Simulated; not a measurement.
The numbers below are computed, except where a source is named.
O+, configuration [He] 2p3 3p2 (not the ground configuration).

Code: a radial shooting solver on a logarithmic mesh with Libxc functionals. Model: scalar-relativistic Kohn-Sham, r2SCAN, spin-polarised, spherical densities, finite nucleus; open shells are filled with parallel spins first; meta-GGA in the generalised Kohn-Sham scheme; Fermi nuclear charge, rms radius 2.6991 fm.

Energy parts (hartree):
part                      energy
total                  -71.52318
kinetic                 71.50730
electron-nucleus      -162.06166
Hartree                 26.35762
exchange-correlation    -7.32644

Orbitals (lengths in bohr, moments of r in powers of bohr; r(max) is where P^2 peaks):
orbital	occ.	eigenvalue (hartree)	r(max)	<r^2>
1s up	1	-20.93318	0.1292	0.05398
1s down	1	-20.79514	0.1288	0.05284
2s up	0	-2.35706	0.8085	1.133
2p up	3	-1.78671	0.7109	1.071
3p up	2	-0.35115	2.953	12.77
3d up	0	-0.20002	3.082	15.56

The highest occupied level is 3p up at -9.555 eV. The configuration is held as typed, so some empty levels lie below it. The density falls to 0.001 e/bohr^3 at r = 4.72 bohr. Summed over all electrons, <r^2> = 28.87 bohr^2, which gives a Langevin (diamagnetic) susceptibility term of -22.9 x 10^-6 cm^3/mol. Spin moment in Bohr magnetons: 5.

The calculation behind this took 0.11 s of wall time on one thread (processor not recorded).
